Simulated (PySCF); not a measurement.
Run record: geometry optimisation, `C=[CH][Hg][CH]=C` (Hg(vinyl)2).

Computed with PBE0-D3(BJ)/def2-SVP geometry optimisation, gas phase, def2 core potentials past Kr (PySCF 2.14.0). Start geometry: GFN2-xTB. The input is one job of a driver script: a line of settings, then coordinates in Å.

Input:
```
{"job": {"xc": "PBE0", "basis": "def2-SVP", "d3": "d3bj", "grid": 1, "maxiter": 30, "shake": 0.03, "kind": "geom"}, "charge": 0, "multiplicity": 1}
Hg    -0.188950    -0.141920     0.011910
C     -0.268380    -0.123310     2.315660
C      0.425250    -0.914920     3.053650
H     -0.819300     0.584280     2.837590
H      1.176190    -1.652100     2.650640
H      0.415810    -0.862650     4.156590
C     -0.280970    -0.028910    -2.321840
C      0.042240     1.036530    -3.094840
H     -0.626250    -0.913540    -2.789230
H      0.309190     1.966680    -2.652180
H     -0.086760     0.964370    -4.137060
```

Output:
```
step   0  E = -309.08851747  max force = 0.083997
step   1  E = -309.11046320  max force = 0.040095
step   2  E = -309.12413446  max force = 0.007067
step   3  E = -309.12452424  max force = 0.004652
step   4  E = -309.12481422  max force = 0.001225
step   5  E = -309.12485504  max force = 0.000454
step   6  E = -309.12486366  max force = 0.000175
optimisation converged
```

Energies in Eh; «max force» is the largest Cartesian gradient component in Eh/bohr.

Question: How much energy does the optimisation release, in kJ/mol?

Answer: E(step 0) − E(last step) = 0.036346 Eh, which is 95.4 kJ/mol.

Summary of the converged run: final energy -309.12486 Eh after 6 steps; dipole 0.04 D.

Question: Give the final coordinates.

Answer: 0.230 Å rms from the input after alignment:
```
atom  x, y, z in Å
Hg1   -0.2785   -0.0752    0.0044
C2    -0.2583   -0.0636    2.0822
C3     0.4799   -0.8834    2.8399
H4    -0.8960    0.6649    2.6021
H5     1.1485   -1.6421    2.4171
H6     0.4539   -0.8374    3.9364
C7    -0.2965   -0.0797   -2.0737
C8     0.0208    0.9729   -2.8366
H9    -0.5939   -1.0035   -2.5889
H10    0.3296    1.9384   -2.4191
H11   -0.0117    0.9233   -3.9329
```

Time: 44 s of wall time; peak memory 0.47 GiB. Hardware: Arm Neoverse V1, one thread, shared host.
Labels such as C1 count atoms from 1, the log's own numbers from 0.
